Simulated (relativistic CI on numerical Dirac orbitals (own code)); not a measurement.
**Db⁵⁹⁺: computed level list**

Computed by Dirac-Coulomb-Breit CI, orbitals from a KLI potential per configuration, QED by a radiative potential, unscaled Slater integrals (own radial code, finite nucleus).

CI space (outside the closed core [Ar] 3d10): 4s2 4p6 4d10, 4s2 4p6 4d9 4f, 4s2 4p5 4d10 4f, 4s 4p6 4d10 4f, 4s2 4p6 4d9 5s, 4s2 4p6 4d9 5p, 4s2 4p6 4d9 5d, 4s2 4p5 4d10 5s, 4p6 4d10 4f2, 4p6 4d9 4f3, 4p5 4d10 4f3, 4p6 4d9 4f2 5s, 4p6 4d9 4f2 5p, 4p6 4d9 4f2 5d. Double excitations out of closed p, d and f shells are left out; levels of such configurations are missing from the list, as are those of other unlisted configurations, and high levels can miss mixing partners. These lack a partner that the ground configuration has and come out too high: 4s2 4p5 4d10 5s.

| No. | Configuration | Term | J | E (eV) | % | Next component (%) | Landé g |
| --- | --- | --- | --- | --- | --- | --- | --- |
| 1 | 4s2 4p6 4d10 | 1S | 0 | 0.00 | 100 |  |  |
| 2 | 4s2 4p6 4d9 4f | 3P° | 0 | 341.91 | 100 |  |  |
| 3 | 4s2 4p6 4d9 4f | 3P° | 1 | 348.08 | 68 | 32 3D° | 1.173 |
| 4 | 4s2 4p6 4d9 4f | 3H° | 5 | 353.43 | 54 | 42 1H° | 1.017 |
| 5 | 4s2 4p6 4d9 4f | 3D° | 2 | 355.20 | 53 | 27 3F° | 1.058 |
| 6 | 4s2 4p6 4d9 4f | 3F° | 3 | 359.72 | 55 | 18 3G° | 1.043 |
| 7 | 4s2 4p6 4d9 4f | 3G° | 4 | 360.63 | 50 | 26 1G° | 1.018 |
| 8 | 4s2 4p6 4d9 4f | 3H° | 6 | 383.28 | 100 |  | 1.157 |
| 9 | 4s2 4p6 4d9 4f | 1D° | 2 | 385.20 | 51 | 33 3P° | 1.118 |
| 10 | 4s2 4p6 4d9 4f | 3F° | 4 | 391.92 | 66 | 31 1G° | 1.151 |
| 11 | 4s2 4p6 4d9 4f | 3G° | 5 | 394.79 | 82 | 17 1H° | 1.154 |
| 12 | 4s2 4p6 4d9 4f | 3D° | 3 | 395.94 | 47 | 43 1F° | 1.129 |
| 13 | 4s2 4p6 4d9 4f | 3D° | 1 | 411.50 | 55 | 27 3P° | 0.852 |
| 14 | 4s2 4p6 4d9 4f | 3H° | 4 | 459.29 | 83 | 15 1G° | 0.827 |
| 15 | 4s2 4p6 4d9 4f | 3F° | 2 | 463.13 | 51 | 39 1D° | 0.862 |
| 16 | 4s2 4p6 4d9 4f | 3G° | 3 | 471.66 | 69 | 27 1F° | 0.825 |
| 17 | 4s2 4p6 4d9 4f | 3P° | 2 | 489.69 | 45 | 41 3D° | 1.258 |
| 18 | 4s2 4p6 4d9 4f | 3H° | 5 | 494.90 | 45 | 41 1H° | 1.033 |
| 19 | 4s2 4p6 4d9 4f | 3F° | 3 | 499.91 | 41 | 35 3D° | 1.130 |
| 20 | 4s2 4p6 4d9 4f | 3G° | 4 | 501.65 | 47 | 28 1G° | 1.065 |
| 21 | 4s2 4p6 4d9 4f | 1P° | 1 | 512.85 | 83 | 13 3D° | 0.948 |
| 22 | 4s2 4p5 4d10 4f | 3D | 1 | 782.66 | 100 |  | 0.490 |
| 23 | 4s2 4p5 4d10 4f | 3G | 4 | 790.23 | 55 | 42 1G | 1.026 |
| 24 | 4s2 4p5 4d10 4f | 3D | 2 | 791.52 | 56 | 42 3F | 0.944 |
| 25 | 4s2 4p5 4d10 4f | 3F | 3 | 795.65 | 51 | 23 3G | 0.991 |
| 26 | 4s2 4p5 4d10 4f | 3G | 5 | 819.78 | 100 |  | 1.190 |
| 27 | 4s2 4p5 4d10 4f | 1F | 3 | 825.32 | 44 | 41 3D | 1.130 |
| 28 | 4s2 4p5 4d10 4f | 3F | 4 | 830.70 | 71 | 25 1G | 1.169 |
| 29 | 4s2 4p5 4d10 4f | 1D | 2 | 832.34 | 63 | 23 3D | 0.984 |
| 30 | 4s2 4p6 4d9 5s | 3D | 3 | 1075.44 | 100 |  | 1.324 |
| 31 | 4s2 4p6 4d9 5s | 1D | 2 | 1077.51 | 59 | 41 3D | 1.058 |
| 32 | 4s2 4p6 4d9 5p | 3P° | 2 | 1174.84 | 50 | 34 3D° | 1.286 |
| 33 | 4s2 4p6 4d9 5p | 3F° | 3 | 1176.25 | 45 | 33 1F° | 1.100 |
| 34 | 4s2 4p6 4d9 5s | 3D | 1 | 1183.78 | 100 |  | 0.487 |
| 35 | 4s2 4p6 4d9 5s | 3D | 2 | 1185.05 | 58 | 41 1D | 1.087 |
| 36 | 4s2 4p6 4d9 5p | 3F° | 2 | 1283.48 | 76 | 19 1D° | 0.753 |
| 37 | 4s2 4p6 4d9 5p | 3D° | 1 | 1286.86 | 49 | 33 1P° | 0.830 |
| 38 | 4s2 4p5 4d10 4f | 3G | 3 | 1376.62 | 73 | 20 1F | 0.816 |
| 39 | 4s2 4p5 4d10 4f | 3F | 2 | 1387.38 | 44 | 35 1D | 0.878 |
| 40 | 4s2 4p5 4d10 4f | 3D | 3 | 1410.40 | 53 | 31 3F | 1.191 |
| 41 | 4s2 4p5 4d10 4f | 3G | 4 | 1413.11 | 41 | 34 1G | 1.074 |
| 42 | 4s2 4p6 4d9 5p | 3F° | 4 | 1418.93 | 100 |  | 1.242 |
| 43 | 4s2 4p6 4d9 5p | 1D° | 2 | 1419.80 | 47 | 40 3P° | 1.201 |
| 44 | 4s2 4p6 4d9 5p | 1P° | 1 | 1420.11 | 59 | 32 3P° | 1.109 |
| 45 | 4s2 4p6 4d9 5p | 3D° | 3 | 1423.83 | 71 | 27 1F° | 1.231 |

Energies count from the lowest computed level; ° marks odd parity.

The mean weight of the leading LS term, summed over parents, in these 45 levels is 65 %, and that of the leading jj configuration (from the same eigenvectors) 98 %, so jj coupling describes them better and the LS labels are nominal.

At this charge energies of transitions that change n are usually good to better than 1 %, and those within a shell (Δn = 0) to a few per cent.

LS names give the leading component of a level, which can be under half, so a name can repeat, a term be missing and a line seem to break the LS rules.

Run time: the calculation behind this took 3.3 s on one thread of Arm Neoverse N1. The host was shared with other jobs.
